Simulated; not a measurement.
Fr, configuration [Rn] 7s1 (the NIST ground configuration).

Calculated with a radial shooting solver on a logarithmic mesh with Libxc functionals: Dirac Kohn-Sham, LDA (Slater exchange, Perdew-Wang correlation), spin-unpolarised, spherical densities, point nucleus.

Energy parts (eV):
part                       energy
total                  -661676.14
kinetic                 789304.72
electron-nucleus      -1690458.29
Hartree                 250914.37
exchange-correlation    -11436.93

Orbitals (lengths in bohr, moments of r in powers of bohr; r(90%) holds 90 % of the orbital's charge):
| orbital | occ. | eigenvalue (eV) | <r^4> | <r> | r(90%) |
|---|---|---|---|---|---|
| 1s1/2 | 2 | -101134.7 | 2.624e-07 | 0.01480 | 0.0273 |
| 2s1/2 | 2 | -18483.67 | 0.00003662 | 0.06148 | 0.0969 |
| 2p1/2 | 2 | -17791.56 | 0.00002128 | 0.05012 | 0.0843 |
| 2p3/2 | 4 | -14884.36 | 0.00003697 | 0.05968 | 0.0970 |
| 3s1/2 | 2 | -4557.916 | 0.001311 | 0.1599 | 0.236 |
| 3p1/2 | 2 | -4243.980 | 0.001124 | 0.1507 | 0.228 |
| 3p3/2 | 4 | -3584.401 | 0.001683 | 0.1680 | 0.251 |
| 3d3/2 | 4 | -3076.652 | 0.001083 | 0.1453 | 0.226 |
| 3d5/2 | 6 | -2939.163 | 0.001219 | 0.1505 | 0.233 |
| 4s1/2 | 2 | -1101.538 | 0.02762 | 0.3501 | 0.502 |
| 4p1/2 | 2 | -962.8221 | 0.02858 | 0.3496 | 0.507 |
| 4p3/2 | 4 | -795.7010 | 0.04172 | 0.3853 | 0.557 |
| 4d3/2 | 4 | -571.7454 | 0.04568 | 0.3852 | 0.572 |
| 4d5/2 | 6 | -540.6611 | 0.05090 | 0.3962 | 0.588 |
| 4f5/2 | 6 | -247.5513 | 0.06269 | 0.3945 | 0.618 |
| 4f7/2 | 8 | -239.9277 | 0.06623 | 0.4002 | 0.626 |
| 5s1/2 | 2 | -220.8892 | 0.5614 | 0.7500 | 1.06 |
| 5p1/2 | 2 | -169.8460 | 0.7081 | 0.7886 | 1.13 |
| 5p3/2 | 4 | -133.7718 | 1.062 | 0.8721 | 1.25 |
| 5d3/2 | 4 | -60.3058 | 2.190 | 1.017 | 1.50 |
| 5d5/2 | 6 | -55.3142 | 2.502 | 1.050 | 1.55 |
| 6s1/2 | 2 | -28.4928 | 17.96 | 1.762 | 2.53 |
| 6p1/2 | 2 | -15.7480 | 35.67 | 2.052 | 3.01 |
| 6p3/2 | 4 | -11.1258 | 63.89 | 2.357 | 3.48 |
| 7s1/2 | 1 | -2.3357 | 1740 | 5.393 | 8.00 |

The highest occupied level is 7s1/2 at -2.336 eV. Summed over all electrons, <r^2> = 99.44 bohr^2, which gives a Langevin (diamagnetic) susceptibility term of -78.8 x 10^-6 cm^3/mol. The density falls to 0.001 e/bohr^3 at r = 4.93 bohr.

Cost: the run behind this needed 0.26 s of wall time on one thread (processor not recorded).
